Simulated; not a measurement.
`CC[O][Al]([F])[F]` + H₂ → `C[O][Al]([F])[F]` + CH₄  (hydrogenolysis of a C–C bond)

Isolated molecules relaxed with PBE0-D4/def2-TZVP; ΔE leaves out vibrations. CBS: MP2 limit from def2 TZ/QZ plus the TZ coupled-cluster correction, frozen cores. This one scheme is used for every species. Functionals use def2-TZVPP. Each species was taken in one conformer, which may not be the lowest.

`CC[O][Al]([F])[F]`:

Z-matrix (Å, degrees):
```
C
C 1 1.512
H 1 1.094 2 111.0
H 1 1.093 2 110.6 3 -120.6
H 1 1.093 2 110.5 3 119.8
O 2 1.406 1 112.6 3 61.4
H 2 1.095 1 110.1 3 -178.7
H 2 1.097 1 110.0 3 -61.0
Al 6 1.662 2 138.0 1 -44.8
F 9 1.635 6 119.3 2 175.6
F 9 1.640 6 123.0 2 -5.0
```

H₂:

Z-matrix (Å, degrees):
```
H
H 1 0.746
```

`C[O][Al]([F])[F]`:

Cartesian coordinates in Å:
```
C 0.453 -0.119 1.207
O -0.436 0.355 0.233
Al -0.624 0.208 -1.411
F -1.863 0.972 -2.153
F 0.399 -0.686 -2.327
H 1.237 -0.756 0.784
H -0.095 -0.698 1.956
H 0.931 0.725 1.712
```

CH₄:

Cartesian coordinates in Å:
```
C 0.000 0.000 0.000
H -0.275 -0.911 -0.532
H 0.479 -0.261 0.943
H -0.895 0.589 0.198
H 0.691 0.582 -0.610
```

| level | ΔE (kJ/mol) |
| --- | --- |
| r2SCAN0-D4 | -56.1 |
| B2PLYP | -61.5 |

**Question.** What does CCSD(T)/CBS give? (Best estimate.)

**Answer.** The program gave: -54.2 kJ/mol. The listed levels differ from it by -1.9, -7.3 kJ/mol.

Largest T1 diagnostic among the species: 0.012.

Leaving LDA and LC-ωPBE aside and taking each functional with its dispersion term where it has one, the values, not all of them listed here, spread over 13.1 kJ/mol, from B2PLYP to revPBE-D4. LDA lies +11.6 kJ/mol from PBE without D4. In def2-TZVPP, CCSD(T) changes the Hartree–Fock value by +18.1 kJ/mol (the triples alone add +3.7 kJ/mol) and MP2 changes it by +20.4 kJ/mol.

CCSD(T)/CBS has its own doubt, a few kJ/mol and more with outer-core shells, so smaller differences from it don't rank the levels.

Wall-clock times of runs on species here (2 to 11 atoms): revPBE-D4/def2-TZVPP single point (4 runs), 0.1 to 1.8 s each; PBE0-D4/def2-TZVPP single point (4 runs), 0.05 to 2.6 s each; PBE0-D4/def2-TZVP relaxation (4 runs), 0.15 to 42 s each; PBE0-D4/def2-TZVP vibrational analysis (4 runs), 0.15 s to 2.4 min each. They ran on 2 to 4 threads of Arm Neoverse V2 (where recorded). Some hosts were shared, so the times are rough. The program was a development build.
